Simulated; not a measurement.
Starting geometry of a relaxation: C6H6Si, drawn as C#CC1=C=[Si]1CC.

```xyz
13

C      0.8941    -1.9324    -0.4641
Si    -0.1901    -0.9738     0.1716
C     -1.8148    -0.0558     0.3243
C     -1.9775     0.9469    -0.8099
C      1.6685    -1.0694     0.1994
C      2.9556    -0.5147     0.5057
C      4.0366    -0.0483     0.7630
H     -1.8368     0.4763     1.2985
H     -2.6472    -0.7900     0.2959
H     -1.9711     0.4255    -1.7910
H     -2.9459     1.4785    -0.6980
H     -1.1573     1.6959    -0.7846
H      4.9859     0.3613     0.9890
```
Charge 0, spin multiplicity 1.

**Question.** Where does a relaxation with PBE0/def2-TZVP, restricted take it?

**Answer.** After 52 energy evaluations the energy has fallen by 330.7 kJ/mol and it rearranges. Against the intended bonding: No longer counted as bonds: Si2–C5 (1.86 → 3.05 Å). The end point (C1): minimum.

Final geometry:
```xyz
13

C      0.6846    -1.0199     0.2743
Si    -0.8987    -1.9417     0.2391
C     -2.1113    -0.4847     0.1132
C     -1.7404     0.8028    -0.6096
C      1.8304    -0.5887     0.3091
C      3.0930    -0.0932     0.3469
C      4.2168     0.3476     0.3803
H     -2.2891    -0.2817     1.1866
H     -3.0662    -0.8850    -0.2456
H     -1.5709     0.6242    -1.6742
H     -2.5327     1.5522    -0.5269
H     -0.8232     1.2328    -0.2037
H      5.2077     0.7354     0.4102
```

Another start of this set ends 157.3 kJ/mol lower at this level (C1=CC2=C[Si@H]2C=C1; C1). On the way the run lingered on a plateau 176.6 kJ/mol above its end. Bonds are judged by distance (1.2 times the sum of covalent radii, 1.32 for bridging hydrogen, 1.5 where pieces are held stiffly; atoms across a flat four-ring of two O, N, S or halogen bridges, and doubly bridged s-block atoms, are not joined).
